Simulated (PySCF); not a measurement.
From one molecule to another.

First species: C₅H₉PS.
Z-matrix (Å and degrees, GFN2-xTB geometry), rows numbered from 1:
```
C 
C   1  1.3211
P   2  1.8225  1  120.22
C   3  1.8422  2  102.85  1  -128.56
S   3  1.9349  2  115.89  1    -2.02
C   3  1.8224  2  102.15  1   124.90
C   6  1.3211  3  120.23  2  -126.30
H   1  1.0780  2  122.89  3  -179.58
H   1  1.0806  2  119.97  3     0.50
H   2  1.0826  1  122.98  3   179.27
H   4  1.0897  3  108.22  2  -171.48
H   4  1.0897  3  108.06  2    70.66
H   4  1.0880  3  111.52  2   -50.34
H   6  1.0825  3  116.82  2    52.85
H   7  1.0780  6  122.84  3   179.50
H   7  1.0806  6  120.02  3    -0.57
```

Second species: C7H9O3P.
SMILES with atom numbers: `[CH3:1][c:2]1[cH:3][cH:4][cH:5][cH:6][c:7]1[P:8](=[O:9])([OH:10])[OH:11]` (hydrogens: H12, H13, H14 on C1; H15 on C3; H16 on C4; H17 on C5; H18 on C6; H19 on O10; H20 on O11)

Levels: PBE0/pcSseg-1 for dipole moment, HOMO energy, LUMO energy and HOMO–LUMO gap; GFN2-xTB for rotational constant A and rotational constant C. Geometries: GFN2-xTB. All species are isolated and taken at one optimised geometry, non-relativistic unless stated; the electronic structure was computed with PySCF and density fitting.

Dipoles, sizes and rotational constants follow the conformer. The torsions of the flexible species, by atom-mapped SMILES:
- `[CH2:1]=[CH:2][P:3]([CH3:4])(=[S:5])[CH:6]=[CH2:7]`: C1–C2–P3–C4 -129°, C2–P3–C6–C7 -126°
- `[CH3:1][c:2]1[cH:3][cH:4][cH:5][cH:6][c:7]1[P:8](=[O:9])([OH:10])[OH:11]`: C6–C7–P8–O9 4°, H–O10–P8–C7 -129°, H–O11–P8–C7 124°

Values for the first species:

```
Dipole moment         : 4.18 D
HOMO energy           : -6.53 eV
LUMO energy           : -1.02 eV
HOMO–LUMO gap         : 5.51 eV
Rotational constant A : 1.926 GHz
Rotational constant C : 1.367 GHz
```

(1) Estimate the same properties for the second species, and the change in each.

## Answers

(1) 
```tsv
property	first	second	second less first
dipole moment	4.18 D	1.66 D	-2.52 D
HOMO energy	-6.53 eV	-7.37 eV	-0.84 eV
LUMO energy	-1.02 eV	-0.87 eV	+0.15 eV
HOMO–LUMO gap	5.51 eV	6.50 eV	+0.99 eV
rotational constant A	1.926 GHz	1.751 GHz	-0.175 GHz
rotational constant C	1.367 GHz	0.619 GHz	-0.748 GHz
```

On the first: In atomic units the dipole is 1.65 e·bohr (1 au = 2.5417 D).

On the second: The dipole matches unit charges of opposite sign 0.35 Å apart (1 e·Å = 4.8032 D).

Of two timed runs behind this (PBE0/pcSseg-1 NMR shielding; inputs of 16 to 20 atoms), the shorter took 25 s of wall time and the longer 54 s, on one thread of Arm Neoverse V1 or Intel Xeon Platinum 8488C. The hosts were shared, so the times are rough.
